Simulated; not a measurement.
All-electron atom: Es12+ in [Hg] 5f5 6p2 (the NIST ground configuration).

All-electron calculation, scalar-relativistic Kohn-Sham, PBEsol, spin-polarised, spherical densities, finite nucleus; open shells are filled with parallel spins first (spin-orbit coupling, left out, can overturn this in heavy ions); Fermi nuclear charge, rms radius 5.85 fm (estimated from 0.836 A^(1/3) + 0.57 fm). Program: a radial shooting solver on a logarithmic mesh with Libxc functionals.

Energy parts (hartree):
total: -33746.8309
kinetic: 41013.5332
electron-nucleus: -85971.1080
Hartree: 11734.7972
exchange-correlation: -524.0533

Orbitals (lengths in bohr, moments of r in powers of bohr; <r^-3> diverges for s and p1/2; r(90%) holds 90 % of the orbital's charge):
[
 {"orbital": "1s up", "occ.": "1", "eigenvalue (hartree)": "-5114.051", "<r^-3>": "-", "<r^4>": "1.313e-07", "<r>": "0.01220", "r(90%)": "0.0228"},
 {"orbital": "1s down", "occ.": "1", "eigenvalue (hartree)": "-5114.045", "<r^-3>": "-", "<r^4>": "1.313e-07", "<r>": "0.01220", "r(90%)": "0.0228"},
 {"orbital": "2s up", "occ.": "1", "eigenvalue (hartree)": "-990.6532", "<r^-3>": "-", "<r^4>": "0.00001730", "<r>": "0.05116", "r(90%)": "0.0802"},
 {"orbital": "2s down", "occ.": "1", "eigenvalue (hartree)": "-990.6484", "<r^-3>": "-", "<r^4>": "0.00001730", "<r>": "0.05116", "r(90%)": "0.0802"},
 {"orbital": "2p up", "occ.": "3", "eigenvalue (hartree)": "-801.7638", "<r^-3>": "65300", "<r^4>": "0.00001708", "<r>": "0.04873", "r(90%)": "0.0799"},
 {"orbital": "2p down", "occ.": "3", "eigenvalue (hartree)": "-801.7576", "<r^-3>": "65300", "<r^4>": "0.00001708", "<r>": "0.04873", "r(90%)": "0.0799"},
 {"orbital": "3s up", "occ.": "1", "eigenvalue (hartree)": "-261.8253", "<r^-3>": "-", "<r^4>": "0.0006082", "<r>": "0.1323", "r(90%)": "0.195"},
 {"orbital": "3s down", "occ.": "1", "eigenvalue (hartree)": "-261.7857", "<r^-3>": "-", "<r^4>": "0.0006081", "<r>": "0.1322", "r(90%)": "0.195"},
 {"orbital": "3p up", "occ.": "3", "eigenvalue (hartree)": "-210.2604", "<r^-3>": "16310", "<r^4>": "0.0007705", "<r>": "0.1382", "r(90%)": "0.207"},
 {"orbital": "3p down", "occ.": "3", "eigenvalue (hartree)": "-210.2184", "<r^-3>": "16310", "<r^4>": "0.0007704", "<r>": "0.1382", "r(90%)": "0.207"},
 {"orbital": "3d up", "occ.": "5", "eigenvalue (hartree)": "-170.4017", "<r^-3>": "1685", "<r^4>": "0.0006015", "<r>": "0.1262", "r(90%)": "0.195"},
 {"orbital": "3d down", "occ.": "5", "eigenvalue (hartree)": "-170.3675", "<r^-3>": "1685", "<r^4>": "0.0006013", "<r>": "0.1262", "r(90%)": "0.195"},
 {"orbital": "4s up", "occ.": "1", "eigenvalue (hartree)": "-75.25111", "<r^-3>": "-", "<r^4>": "0.01182", "<r>": "0.2841", "r(90%)": "0.406"},
 {"orbital": "4s down", "occ.": "1", "eigenvalue (hartree)": "-75.22188", "<r^-3>": "-", "<r^4>": "0.01182", "<r>": "0.2841", "r(90%)": "0.406"},
 {"orbital": "4p up", "occ.": "3", "eigenvalue (hartree)": "-58.44108", "<r^-3>": "4465", "<r^4>": "0.01707", "<r>": "0.3092", "r(90%)": "0.446"},
 {"orbital": "4p down", "occ.": "3", "eigenvalue (hartree)": "-58.41446", "<r^-3>": "4464", "<r^4>": "0.01706", "<r>": "0.3092", "r(90%)": "0.446"},
 {"orbital": "4d up", "occ.": "5", "eigenvalue (hartree)": "-43.26221", "<r^-3>": "426.9", "<r^4>": "0.02097", "<r>": "0.3195", "r(90%)": "0.471"},
 {"orbital": "4d down", "occ.": "5", "eigenvalue (hartree)": "-43.23255", "<r^-3>": "426.8", "<r^4>": "0.02093", "<r>": "0.3194", "r(90%)": "0.471"},
 {"orbital": "4f up", "occ.": "7", "eigenvalue (hartree)": "-27.82930", "<r^-3>": "98.35", "<r^4>": "0.02143", "<r>": "0.3095", "r(90%)": "0.475"},
 {"orbital": "4f down", "occ.": "7", "eigenvalue (hartree)": "-27.78761", "<r^-3>": "98.36", "<r^4>": "0.02134", "<r>": "0.3094", "r(90%)": "0.475"},
 {"orbital": "5s up", "occ.": "1", "eigenvalue (hartree)": "-23.22071", "<r^-3>": "-", "<r^4>": "0.1896", "<r>": "0.5752", "r(90%)": "0.809"},
 {"orbital": "5s down", "occ.": "1", "eigenvalue (hartree)": "-23.09804", "<r^-3>": "-", "<r^4>": "0.1879", "<r>": "0.5740", "r(90%)": "0.807"},
 {"orbital": "5p up", "occ.": "3", "eigenvalue (hartree)": "-17.78704", "<r^-3>": "1169", "<r^4>": "0.3113", "<r>": "0.6481", "r(90%)": "0.917"},
 {"orbital": "5p down", "occ.": "3", "eigenvalue (hartree)": "-17.63768", "<r^-3>": "1179", "<r^4>": "0.3076", "<r>": "0.6463", "r(90%)": "0.915"},
 {"orbital": "5d up", "occ.": "5", "eigenvalue (hartree)": "-12.51271", "<r^-3>": "97.05", "<r^4>": "0.5440", "<r>": "0.7361", "r(90%)": "1.06"},
 {"orbital": "5d down", "occ.": "5", "eigenvalue (hartree)": "-12.33842", "<r^-3>": "98.18", "<r^4>": "0.5352", "<r>": "0.7330", "r(90%)": "1.05"},
 {"orbital": "5f up", "occ.": "5", "eigenvalue (hartree)": "-7.47727", "<r^-3>": "15.60", "<r^4>": "1.355", "<r>": "0.9019", "r(90%)": "1.34"},
 {"orbital": "5f down", "occ.": "0", "eigenvalue (hartree)": "-7.27404", "<r^-3>": "15.88", "<r^4>": "1.345", "<r>": "0.8978", "r(90%)": "1.34"},
 {"orbital": "6s up", "occ.": "1", "eigenvalue (hartree)": "-9.04971", "<r^-3>": "-", "<r^4>": "2.757", "<r>": "1.136", "r(90%)": "1.58"},
 {"orbital": "6s down", "occ.": "1", "eigenvalue (hartree)": "-8.82289", "<r^-3>": "-", "<r^4>": "2.790", "<r>": "1.137", "r(90%)": "1.58"},
 {"orbital": "6p up", "occ.": "2", "eigenvalue (hartree)": "-7.34512", "<r^-3>": "308.3", "<r^4>": "4.726", "<r>": "1.299", "r(90%)": "1.81"},
 {"orbital": "6p down", "occ.": "0", "eigenvalue (hartree)": "-7.13102", "<r^-3>": "302.4", "<r^4>": "4.885", "<r>": "1.308", "r(90%)": "1.82"}
]

The highest occupied level is 6p up at -199.87 eV. The density falls to 0.001 e/bohr^3 at r = 2.46 bohr. Summed over all electrons, <r^2> = 24.85 bohr^2, which gives a Langevin (diamagnetic) susceptibility term of -19.7 x 10^-6 cm^3/mol. Spin moment in Bohr magnetons: 7. For comparison, the ionisation energy in NIST's Atomic Spectra Database is 231 eV (theoretical). In exact Kohn-Sham theory the highest level is minus the ionisation energy, but local and semilocal functionals leave it too shallow, through self-interaction and a potential that decays too fast; potentials with the right tail come closer.

Cost: the calculation behind this took 0.3 s on one thread (processor not recorded).
